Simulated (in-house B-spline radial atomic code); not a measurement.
## Ac²⁺: [Xe] 4f14 (5d3/2)4 (5d5/2)5 6s2 6p6 7s2 (with a hole in an inner shell)

Level of theory: Dirac-Hartree-Fock, average of the jj configuration, Fermi nucleus of rms radius 5.66974 fm; calculated with a B-spline radial code for spherical atoms.

Z_r = [3n² - l(l+1)]/(2<r>); Z_e = n√(-2ε); the last column is Slater's effective charge. Values are occupation-weighted means over j. An effective charge above Z reflects the relativistic contraction of the inner shells.

| shell | electrons | ε (eV) | <r> (bohr) | Z_r | Z_e | Slater |
| --- | --- | --- | --- | --- | --- | --- |
| 1s | 2 | -107540 | 0.01433 | 104.66 | 88.91 | 88.70 |
| 2s | 2 | -20037 | 0.05943 | 100.96 | 76.75 | 84.85 |
| 2p | 6 | -17103 | 0.05492 | 91.05 | 70.91 | 84.85 |
| 3s | 2 | -5097.3 | 0.1544 | 87.42 | 58.07 | 77.75 |
| 3p | 6 | -4250.5 | 0.1572 | 79.49 | 53.03 | 77.75 |
| 3d | 10 | -3357.5 | 0.1443 | 72.75 | 47.13 | 67.85 |
| 4s | 2 | -1330.6 | 0.3373 | 71.16 | 39.56 | 61.25 |
| 4p | 6 | -1045.4 | 0.3594 | 63.99 | 35.06 | 61.25 |
| 4d | 10 | -708.46 | 0.3764 | 55.79 | 28.86 | 49.85 |
| 4f | 14 | -359.91 | 0.3781 | 47.61 | 20.57 | 38.45 |
| 5s | 2 | -318.6 | 0.7164 | 52.34 | 24.20 | 31.35 |
| 5p | 6 | -227.63 | 0.7986 | 45.70 | 20.45 | 31.35 |
| 5d | 9 | -117.03 | 0.9488 | 36.36 | 14.66 | 18.20 |
| 6s | 2 | -70.755 | 1.571 | 34.36 | 13.68 | 12.10 |
| 6p | 6 | -44.828 | 1.865 | 28.41 | 10.89 | 12.10 |
| 7s | 2 | -17.93 | 3.633 | 20.23 | 8.04 | 4.85 |

The least bound orbital is 7s1/2 at -17.93 eV, and it is also the most diffuse (<r> = 3.633 bohr). The part-filled 5d shell lies below the filled 7s shell in orbital energy.

For the 1s electron the small component carries 11.8 % of the norm, the zero-frequency Breit interaction raises the level by 455.2 eV, self-energy by 306.4 eV, and vacuum polarisation lowers it by 72.86 eV.

The run behind this needed 2.3 s of wall time on one thread (processor not recorded).
